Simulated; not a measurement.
Valence configurations of Th II (all share [Rn]). Method: scalar-relativistic Kohn-Sham, PBEsol, spin-polarised, spherical densities, finite nucleus; open shells are filled with parallel spins first (spin-orbit coupling, left out, can overturn this in heavy ions); Fermi nuclear charge, rms radius 5.7848 fm; computed with a radial shooting solver on a logarithmic mesh with Libxc functionals. Energies are relative to 6d1 7s2; eigenvalues in eV for spin up.

| valence | E (eV) | moment (Bohr magnetons) | e(5f) | e(6d) | e(7p) | e(7s) |
|---|---|---|---|---|---|---|
| 5f1 7s2 | -0.711 | 1 | -8.514 | - | - | -9.636 |
| 5f0.5 6d1.5 7s1 | -0.559 | 3 | -8.648 | -8.743 | - | -9.777 |
| 6d2 7s1 | -0.383 | 3 | - | -9.263 | - | -10.070 |
| 6d1.5 7s1.5 | -0.073 | 2 | - | -9.558 | - | -10.232 |
| 6d1 7s2 | 0.000 | 1 | - | -9.814 | - | -10.333 |
| 6d3 | 0.487 | 3 | - | -8.426 | - | - |
| 5f2 6d1 | 2.655 | 3 | -4.373 | -6.642 | - | - |
| 7s2 7p1 | 4.036 | 1 | - | - | -7.188 | -11.666 |
| 5f2 7p1 | 4.669 | 3 | -6.367 | - | -5.951 | - |
| 7s1 7p2 | 7.603 | 3 | - | - | -7.942 | -12.606 |

NIST lists [Rn] 6d1 7s2 as the ground configuration; this level of theory puts 5f1 7s2 lower, by 0.711 eV. The energies are those of spherical high-spin densities, not of single terms.

Timing: 10 timed runs behind this took 0.24 to 0.27 s of wall time each (median 0.26 s), on one thread (processor not recorded).
